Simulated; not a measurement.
Relaxation of a periodic cell of 14 atoms, Sn4HS8Cl (surface 1T-SnS2 monolayer, adsorbate HCl), to a largest force component of 0.03 eV/Å in at most 60 steps.

The calculation used DFT PBE-D3(BJ), scalar-relativistic, plane waves, PAW. Settings: cutoff 420 eV, k mesh 2x2x1, gaussian smearing 0.05 eV, no spin polarisation.

```xyz
14
Lattice="7.4000 0.0000 0.0000 -3.7000 6.4086 0.0000 0.0000 0.0000 15.9000" Properties=species:S:1:pos:R:3
Sn 0.000 0.000 2.450
S 1.850 1.068 3.900
S 0.000 2.136 1.000
Sn -1.850 3.204 2.450
S 0.000 4.272 3.900
S -1.850 5.340 1.000
Sn 3.700 0.000 2.450
S 5.550 1.068 3.900
S 3.700 2.136 1.000
Sn 1.850 3.204 2.450
S 3.700 4.272 3.900
S 1.850 5.340 1.000
Cl 1.797 1.091 6.890
H 2.214 2.216 7.340
```

Where does it end, and by what steps?

It converged. The force dipped under the threshold on the way, but the program's further checks kept it going. Limits of this set-up: slab without dipole correction, a typed lattice constant that wasn't relaxed here. After 30 steps the energy has fallen by 0.291 eV; Cl13 moved furthest, 1.62 Å.

```json
{"step": "0", "energy less start (eV)": "0.0000", "largest force component (eV/Å)": "0.580", "accepted": "yes"}
{"step": "2", "energy less start (eV)": "-0.1617", "largest force component (eV/Å)": "0.569", "accepted": "yes"}
{"step": "4", "energy less start (eV)": "-0.1953", "largest force component (eV/Å)": "0.114", "accepted": "yes"}
{"step": "6", "energy less start (eV)": "-0.1965", "largest force component (eV/Å)": "0.078", "accepted": "yes"}
{"step": "8", "energy less start (eV)": "-0.1973", "largest force component (eV/Å)": "0.024", "accepted": "yes"}
{"step": "10", "energy less start (eV)": "-0.1992", "largest force component (eV/Å)": "0.045", "accepted": "yes"}
{"step": "12", "energy less start (eV)": "-0.2006", "largest force component (eV/Å)": "0.333", "accepted": "yes"}
{"step": "14", "energy less start (eV)": "-0.2110", "largest force component (eV/Å)": "0.058", "accepted": "yes"}
{"step": "16", "energy less start (eV)": "-0.2188", "largest force component (eV/Å)": "0.161", "accepted": "yes"}
{"step": "18", "energy less start (eV)": "-0.2370", "largest force component (eV/Å)": "0.786", "accepted": "yes"}
{"step": "20", "energy less start (eV)": "-0.2627", "largest force component (eV/Å)": "0.065", "accepted": "yes"}
{"step": "22", "energy less start (eV)": "-0.2706", "largest force component (eV/Å)": "0.013", "accepted": "yes"}
{"step": "24", "energy less start (eV)": "-0.2751", "largest force component (eV/Å)": "0.050", "accepted": "yes"}
{"step": "26", "energy less start (eV)": "-0.2841", "largest force component (eV/Å)": "0.160", "accepted": "yes"}
{"step": "28", "energy less start (eV)": "-0.2880", "largest force component (eV/Å)": "0.215", "accepted": "no"}
{"step": "30", "energy less start (eV)": "-0.2911", "largest force component (eV/Å)": "0.025", "accepted": "yes"}
```

```xyz
14
Lattice="7.4000 0.0000 0.0000 -3.7000 6.4086 0.0000 0.0000 0.0000 15.9000" Properties=species:S:1:pos:R:3
Sn 0.052 -0.108 2.521
S 1.913 0.960 3.985
S 0.063 2.034 1.064
Sn -1.787 3.106 2.534
S 0.063 4.178 3.994
S -1.789 5.245 1.061
Sn 3.776 -0.110 2.516
S 5.613 0.962 3.995
S 3.762 2.033 1.064
Sn 1.912 3.108 2.526
S 3.759 4.172 3.998
S 1.916 5.233 1.043
Cl 1.543 2.664 7.176
H 1.714 1.875 6.153
```

Whether the end is a true minimum wasn't checked by a vibrational analysis.

The run took 110 s on 2 threads of AMD EPYC 7R13 Processor (Zen 3), with other jobs on the host, peak memory 1.1 GiB.
